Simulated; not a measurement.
All-electron atom: Rb in [Ar] 3d10 4p6 5s1 4d2 (not the ground configuration).

Method: scalar-relativistic Kohn-Sham, MS2 meta-GGA, spin-polarised, spherical densities, finite nucleus; open shells are filled with parallel spins first (spin-orbit coupling, left out, can overturn this in heavy ions); meta-GGA in the generalised Kohn-Sham scheme; Fermi nuclear charge, rms radius 4.2036 fm; computed with a radial shooting solver on a logarithmic mesh with Libxc functionals.

Energy parts (eV):
| part | energy |
|---|---|
| total | -81051.543 |
| kinetic | 83010.302 |
| electron-nucleus | -194985.481 |
| Hartree | 33649.181 |
| exchange-correlation | -2725.545 |

Orbitals (lengths in bohr, moments of r in powers of bohr; <r^-3> diverges for s and p1/2; r(max) is where P^2 peaks):
| orbital | occ. | eigenvalue (eV) | r(max) | <r^-3> | <1/r> | <r^4> |
|---|---|---|---|---|---|---|
| 1s up | 1 | -15068.81 | 0.02628 | - | 37.89 | 0.00001233 |
| 1s down | 1 | -15068.80 | 0.02628 | - | 37.89 | 0.00001233 |
| 2s up | 1 | -2029.429 | 0.1492 | - | 8.451 | 0.002385 |
| 2s down | 1 | -2029.363 | 0.1492 | - | 8.451 | 0.002385 |
| 2p up | 3 | -1796.288 | 0.1198 | 1642 | 8.238 | 0.001732 |
| 2p down | 3 | -1796.231 | 0.1198 | 1642 | 8.238 | 0.001732 |
| 3s up | 1 | -314.8099 | 0.4503 | - | 2.814 | 0.1380 |
| 3s down | 1 | -314.7686 | 0.4503 | - | 2.814 | 0.1379 |
| 3p up | 3 | -239.2472 | 0.4466 | 248.2 | 2.655 | 0.1624 |
| 3p down | 3 | -239.1862 | 0.4467 | 248.1 | 2.655 | 0.1622 |
| 3d up | 5 | -115.8856 | 0.3943 | 30.88 | 2.392 | 0.2314 |
| 3d down | 5 | -115.7648 | 0.3943 | 30.89 | 2.393 | 0.2306 |
| 4p up | 3 | -22.7816 | 1.385 | 26.66 | 0.8091 | 15.38 |
| 4p down | 3 | -22.0681 | 1.380 | 27.38 | 0.8189 | 14.34 |
| 4d up | 2 | -2.1671 | 2.122 | 1.075 | 0.4397 | 322.2 |
| 5s up | 1 | -3.8624 | 3.602 | - | 0.3049 | 629.4 |

The highest occupied level is 4d up at -2.167 eV. The density falls to 0.001 e/bohr^3 at r = 5.13 bohr. The spin density at the nucleus is 6.058 e/bohr^3 (1s 0.044, 2s -0.129, 3s 0.159, 5s 5.984). Spin moment in Bohr magnetons: 3. Summed over all electrons, <r^2> = 68.12 bohr^2, which gives a Langevin (diamagnetic) susceptibility term of -53.9 x 10^-6 cm^3/mol. The electron density at the nucleus is 5.569e+04 e/bohr^3 (large components only).

Cost: the calculation behind this took 0.13 s (wall time) on one thread (processor not recorded).
